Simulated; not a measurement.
Task: The mean radii <r> (bohr) of the occupied orbitals of an atom or ion are listed with their occupations. Calculated with a radial shooting solver on a logarithmic mesh with Libxc functionals: scalar-relativistic Kohn-Sham, LDA (Slater exchange, VWN5 correlation), spin-polarised, spherical densities, finite nucleus; Fermi nuclear charge, rms radius of each element as measured or else 0.836 A^(1/3) + 0.57 fm.

orbital  occ.      <r>
1s down     1  0.01281
1s up       1  0.01281
2s up       1  0.05373
2s down     1  0.05373
2p up       3  0.05064
2p down     3  0.05064
3s up       1   0.1384
3s down     1   0.1384
3p up       3   0.1434
3p down     3   0.1433
3d up       5   0.1306
3d down     5   0.1305
4s up       1   0.2920
4s down     1   0.2922
4p up       3   0.3129
4p down     3   0.3132
4d up       5   0.3182
4d down     5   0.3186
4f up       7   0.3003
4f down     3   0.3009

Name the element and its charge. Open shells, if any, are filled with parallel spins first.

Result: Z = 96, curium, charge +40: Cm40+ in [Kr] 4d10 4f10. The 1s radius gives Z: for a bare nucleus <r> = (2 gamma + 1)/(2Z) with gamma = sqrt(1 - (Z/c)^2), 0.01264 bohr for Z = 96, and screening makes it slightly larger (0.01281 here). The occupations add up to 56, and the charge is Z minus that.

Timing: the calculation behind this took 0.19 s of wall time on one thread (processor not recorded).
